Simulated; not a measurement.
C$_{6}$H$_{5}$, charge +1, singlet, at a GFN2-xTB geometry (a state made from the parent by changing its charge).

The program was given this input:
Input:
```yaml
crystal:
  periodic: [false, false, false]
  atoms:
    - {symbol: C, position_ang: [-1.20625571, 0.30686346, 0.01768822]}
    - {symbol: C, position_ang: [-0.47037511, 1.40125300, 0.00954867]}
    - {symbol: C, position_ang: [0.89466640, 1.01448359, -0.01054969]}
    - {symbol: C, position_ang: [1.25177523, -0.31844333, -0.01835571]}
    - {symbol: C, position_ang: [0.30117292, -1.31869719, -0.00698579]}
    - {symbol: C, position_ang: [-1.08274824, -1.00614870, 0.01322593]}
    - {symbol: H, position_ang: [-0.76997613, 2.43505510, 0.01592288]}
    - {symbol: H, position_ang: [1.62193312, 1.81476787, -0.01917587]}
    - {symbol: H, position_ang: [2.30089124, -0.58533149, -0.03373968]}
    - {symbol: H, position_ang: [0.55764352, -2.36923774, -0.01278488]}
    - {symbol: H, position_ang: [-1.83990468, -1.77111870, 0.02234774]}
basis:
  gaussian:
    orbitals: 6-311G__.json
hamiltonian:
  xc: {name: SVWN5}
total_charge: 1
```
The basis file holds 6-311G** in the JSON format of the Basis Set Exchange.

**Question.** What does this run give for the total energy, number of basis functions?

**Answer.** 
```
Quantity                         Result
-------------------------  ------------
total energy               -229.1710 Eh
number of basis functions           138
```
